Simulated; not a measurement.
All-electron atom: Cf III in [Rn] 5f10.

All-electron calculation, Dirac Kohn-Sham, Slater X-alpha with alpha = 0.971, spin-unpolarised, spherical densities, point nucleus; open shells fill j = l - 1/2 first. Program: a radial shooting solver on a logarithmic mesh with Libxc functionals.

Energy parts (eV):
total: -906593.32
kinetic: 1158097.18
electron-nucleus: -2379153.86
Hartree: 334929.63
exchange: -20466.28

Orbitals (lengths in bohr, moments of r in powers of bohr; <r^-3> diverges for s and p1/2; r(90%) holds 90 % of the orbital's charge):
| orbital | occ. | eigenvalue (eV) | <r> | r(90%) | <r^-3> | <r^4> |
|---|---|---|---|---|---|---|
| 1s1/2 | 2 | -135919.7 | 0.01235 | 0.0231 | - | 1.374e-07 |
| 2s1/2 | 2 | -26104.56 | 0.05095 | 0.0811 | - | 0.00001795 |
| 2p1/2 | 2 | -25243.51 | 0.04085 | 0.0698 | - | 0.00001005 |
| 2p3/2 | 4 | -19925.98 | 0.05195 | 0.0845 | 44890 | 0.00002134 |
| 3s1/2 | 2 | -6755.153 | 0.1330 | 0.197 | - | 0.0006357 |
| 3p1/2 | 2 | -6360.209 | 0.1244 | 0.189 | - | 0.0005316 |
| 3p3/2 | 4 | -5111.063 | 0.1443 | 0.216 | 11490 | 0.0009182 |
| 3d3/2 | 4 | -4499.244 | 0.1238 | 0.193 | 2064 | 0.0005690 |
| 3d5/2 | 6 | -4254.989 | 0.1295 | 0.200 | 1525 | 0.0006625 |
| 4s1/2 | 2 | -1804.491 | 0.2870 | 0.411 | - | 0.01241 |
| 4p1/2 | 2 | -1622.049 | 0.2841 | 0.412 | - | 0.01240 |
| 4p3/2 | 4 | -1284.295 | 0.3221 | 0.465 | 3158 | 0.02015 |
| 4d3/2 | 4 | -998.2034 | 0.3158 | 0.467 | 541.1 | 0.02021 |
| 4d5/2 | 6 | -937.3184 | 0.3268 | 0.482 | 387.9 | 0.02299 |
| 4f5/2 | 6 | -559.0726 | 0.3098 | 0.476 | 100.2 | 0.02166 |
| 4f7/2 | 8 | -542.2185 | 0.3151 | 0.483 | 92.94 | 0.02303 |
| 5s1/2 | 2 | -426.0636 | 0.5851 | 0.825 | - | 0.2049 |
| 5p1/2 | 2 | -351.3642 | 0.6035 | 0.858 | - | 0.2380 |
| 5p3/2 | 4 | -264.8500 | 0.6838 | 0.972 | 803.4 | 0.3925 |
| 5d3/2 | 4 | -155.8725 | 0.7493 | 1.09 | 117.4 | 0.6105 |
| 5d5/2 | 6 | -142.9376 | 0.7769 | 1.13 | 82.56 | 0.7075 |
| 6s1/2 | 2 | -75.2076 | 1.285 | 1.83 | - | 4.899 |
| 6p1/2 | 2 | -52.9103 | 1.426 | 2.05 | - | 7.747 |
| 6p3/2 | 4 | -39.0603 | 1.675 | 2.42 | 120.6 | 14.83 |
| 5f5/2 | 6 | -24.4543 | 1.104 | 1.76 | 11.29 | 4.536 |
| 5f7/2 | 4 | -22.6555 | 1.138 | 1.82 | 10.13 | 5.248 |

The highest occupied level is 5f7/2 at -22.655 eV. For comparison, the ionisation energy in NIST's Atomic Spectra Database is 22.4 eV (semi-empirical). In exact Kohn-Sham theory the highest level is minus the ionisation energy, but local and semilocal functionals leave it too shallow, through self-interaction and a potential that decays too fast; potentials with the right tail come closer.

Beside tabulated values, note that spin-unpolarised runs miss the spin-polarisation part of the exchange energy of open shells.

Timing: the run behind this needed 0.4 s of wall time on one thread (processor not recorded).
